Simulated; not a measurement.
Mulliken charges of `F[C]1=[CH][GeH]1[F]` from ωB97M-V/def2-TZVPP (PBE0-D4/def2-TZVP geometry).

```tsv
atom	x (Å)	y (Å)	z (Å)	charge (e)
F1	-1.355	-1.738	-0.779	-0.164
C2	-0.618	-0.765	-0.283	0.122
C3	-0.036	-0.563	0.897	-0.189
Ge4	0.322	0.858	-0.319	0.423
F5	1.876	0.927	-1.093	-0.372
H6	0.060	-1.080	1.844	0.136
H7	-0.189	2.293	-0.312	0.045
```

Task: By hand: the dipole of these point charges (1 e Å = 4.8032 D).

Result: Σ q r = (-0.408, 0.273, 0.432) e Å, of length 0.654 e Å = 3.14 D.

Task: How does the dipole of the full density compare? (Estimate.)

Result: The calculation gave: (-0.219, 0.214, 0.309) e Å, 2.09 D; the point charges give 1.50 times that, at 9° from its direction.

Point charges leave out the atoms' own dipoles, such as those of lone pairs, and Mulliken's split depends on the basis, so the two needn't agree.

Wall-clock times of runs on this molecule (7 atoms): PBE0-D4/def2-TZVPP single point, 2 s; PBE0-D4/def2-TZVP relaxation, 17 s. They ran on 4 threads of Arm Neoverse V2. The hosts were shared, so the times are rough. The program was a development build.
